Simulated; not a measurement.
Ba, 56 electrons, occupied as [Xe] 6s2. Method: Dirac Kohn-Sham, LDA (Slater exchange, Perdew-Zunger correlation), spin-unpolarised, spherical densities, point nucleus; computed with a radial shooting solver on a logarithmic mesh with Libxc functionals.

Normalised radial functions P(r) = r R(r) (large component), r in bohr:

r            4d3/2
0.0008972   0.0000
0.001226    0.0000
0.001661    0.0000
0.002269    0.0001
0.0031      0.0001
0.004202    0.0003
0.00574     0.0007
0.007842    0.0015
0.01063     0.0034
0.01452     0.0077
0.01984     0.0171
0.02688     0.0362
0.03673     0.0753
0.05018     0.1482
0.068       0.2660
0.0929      0.4364
0.1269      0.6164
0.172       0.6954
0.235       0.5219
0.321       0.0066
0.4351     -0.6758
0.5944     -1.1761
0.812      -1.1720
1.101      -0.7838
1.503      -0.3458
2.054      -0.0955
2.784      -0.0156
3.803      -0.0012
5.195      0.0000
7.041      0.0000
9.619      0.0000
13.14      0.0000

4d3/2: eigenvalue -91.100 eV, 1 radial node at r = 0.322 bohr, <r> = 0.795 bohr, 90 % of the charge inside 1.20 bohr.

Timing: the calculation behind this took 0.14 s on one thread of Intel Xeon Platinum 8375C. The host was shared with other jobs.
